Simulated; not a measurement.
Reactions of `C=CCCCCCC`.

Isolated molecules relaxed with PBE0-D4/def2-TZVP; ΔE leaves out vibrations. CBS: MP2 limit from def2 TZ/QZ plus the TZ coupled-cluster correction, frozen cores. This one scheme is used for every species. For Ge outer-core shells are correlated without core-valence functions, which leaves a few kJ/mol of doubt a bond. Scalar relativity is left out up to krypton. One conformer a species, not always the lowest.

```
                                                            reaction  CCSD(T)/CBS(def2) (eV)
                               `C=CCCCCCC` + NH₃ → `C=CCN` + `CCCCC`                       ?
                     `C=CCCCCCC` + `BN=CO` → `B/N=C\OCC` + `C=CCCCC`                       ?
`C=CCCCCCC` + `[CH2]1[NH][GeH2]1` → `C[N]1[CH2][GeH2]1` + `C=CCCCCC`                    0.27
                      `C=CCCCCCC` + ethanol → `CCCCCCCCO` + ethylene                    0.20
              `C=CCCCCCC` + `[OH][AlH2]` → `C=C[O][AlH2]` + `CCCCCC`                    0.39
                       `C=CCCCCCC` + `CCCCC` → `C=CCCCCCCCCCC` + CH₄                       ?
                    `C=CCCCCCC` + `C=CCC` → `C=CCCCCCCCC` + ethylene                    0.23
                                `C=CCCCCCC` → `C[C@H]1CC[C@H](C)CC1`                   -1.12
                             `C=CCCCCCC` + CH₄ → `C=CCCCCC` + ethane                    0.09
                                 `C=CCCCCCC` + H₂ → `C=CCCCCC` + CH₄                   -0.71
```

(1) Fill in the missing values. (Estimate.)

Largest T1 diagnostic: 0.015, for `BN=CO`.

## Answers

(1) The program gave: `C=CCCCCCC` + NH₃ → `C=CCN` + `CCCCC`: +0.46 eV; `C=CCCCCCC` + `BN=CO` → `B/N=C\OCC` + `C=CCCCC`: +0.45 eV; `C=CCCCCCC` + `CCCCC` → `C=CCCCCCCCCCC` + CH₄: -0.07 eV.

Wall-clock times of runs on species here (2 to 36 atoms): PBE0-D4/def2-TZVP relaxation (23 runs), 0.15 s to 2.2 min each on 2 to 11 threads, plus one NVIDIA H100 GPU for 9 of the runs; PBE0-D4/def2-TZVP vibrational analysis (12 runs), 0.15 s to 2.1 min each on 2 threads. They ran on various AMD EPYC, Arm Neoverse and Intel Xeon processors (where recorded). Some hosts and some GPUs were shared, so the times are rough. The program was a development build.
